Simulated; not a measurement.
Consider the formal exchange of groups at a Ge–C bond: `[AlH2][CH2][CH2][GeH3]` + `CS[SiH3]` → `CS[SiH2][GeH3]` + `C[CH2][AlH2]`.

Computed with an electronic-structure code on PBE0-D4/def2-TZVP structures; ΔE is electronic, products minus reactants. CCSD(T)/CBS is the MP2 limit (def2-TZVPP, def2-QZVPP) plus CCSD(T) − MP2 in def2-TZVPP, frozen cores. Functionals use def2-TZVPP. B3LYP here is the variant with VWN-RPA as its local correlation; programs differ in this. For Ge outer-core shells are correlated without core-valence functions, which leaves a few kJ/mol of doubt a bond. Scalar relativity is left out up to krypton. Each species was taken in one conformer, which may not be the lowest.

`[AlH2][CH2][CH2][GeH3]`:

Cartesian coordinates in Å:
```
Al 0.921 0.633 2.320
C -0.089 0.580 0.639
C 0.266 -0.557 -0.323
Ge -0.795 -0.523 -1.974
H 0.641 1.784 3.383
H 2.022 -0.474 2.627
H 0.036 1.556 0.148
H -1.157 0.551 0.897
H 1.322 -0.523 -0.605
H 0.117 -1.534 0.148
H -0.567 0.814 -2.706
H -2.293 -0.631 -1.626
H -0.426 -1.677 -2.927
```

`CS[SiH3]`:

Z-matrix (Å, degrees):
```
C
S 1 1.816
H 1 1.090 2 106.8
H 1 1.090 2 111.1 3 118.6
H 1 1.090 2 111.1 3 -118.6
Si 2 2.124 1 99.1 3 -180.0
H 6 1.483 2 106.4 1 179.9
H 6 1.488 2 111.1 1 60.0
H 6 1.488 2 111.1 1 -60.2
```

`CS[SiH2][GeH3]`:

Cartesian coordinates in Å:
```
C 1.667 0.382 1.257
S 0.277 1.547 1.168
Si -0.543 0.993 -0.718
Ge -1.384 -1.237 -0.711
H 1.320 -0.650 1.267
H 2.187 0.588 2.192
H 2.358 0.534 0.427
H 0.481 1.131 -1.793
H -1.648 1.954 -0.966
H -2.554 -1.363 0.278
H -0.289 -2.233 -0.287
H -1.873 -1.647 -2.112
```

`C[CH2][AlH2]`:

Z-matrix (Å, degrees):
```
C
C 1 1.528
H 1 1.093 2 111.7
H 1 1.094 2 112.2 3 120.4
H 1 1.093 2 111.7 3 -119.2
Al 2 1.958 1 116.9 3 59.6
H 2 1.099 1 110.4 3 -177.4
H 2 1.099 1 110.4 3 -63.2
H 6 1.592 2 121.0 1 -0.5
H 6 1.592 2 119.8 1 179.5
```

CCSD(T)/CBS gives -35.1 kJ/mol.

(1) Another level gave -36.9 kJ/mol. Which?
A. ωB97X-V/def2-TZVPP
B. PBE0-D4/def2-TZVPP
C. MP2/def2-TZVPP
D. B3LYP-D4/def2-TZVPP

Largest T1 diagnostic among the species: 0.012.

## Answers

(1) A. ωB97X-V -36.9, MP2/def2-TZVPP -29.9, PBE0-D4 -45.2, B3LYP-D4 -40.9 kJ/mol.

CCSD(T)/CBS has its own doubt, a few kJ/mol and more with outer-core shells, so smaller differences from it don't rank the levels.

Wall-clock times of runs on species here (9 to 13 atoms): PBE0-D4/def2-TZVPP single point (4 runs), 1.2 to 4.5 s each; B3LYP-D4/def2-TZVPP single point (4 runs), 1.9 to 7 s each; wB97X-V/def2-TZVPP single point (4 runs), 3.5 to 12 s each; PBE0-D4/def2-TZVP relaxation (4 runs), 6.5 to 60 s each; CCSD(T)/def2-TZVPP single point (4 runs), 16 s to 4.8 min each; PBE0-D4/def2-TZVP vibrational analysis (3 runs), 39 s to 1.7 min each. They ran on 2 to 4 threads of various Arm Neoverse and Intel Xeon processors (where recorded). Some hosts were shared, and the program was a development build.
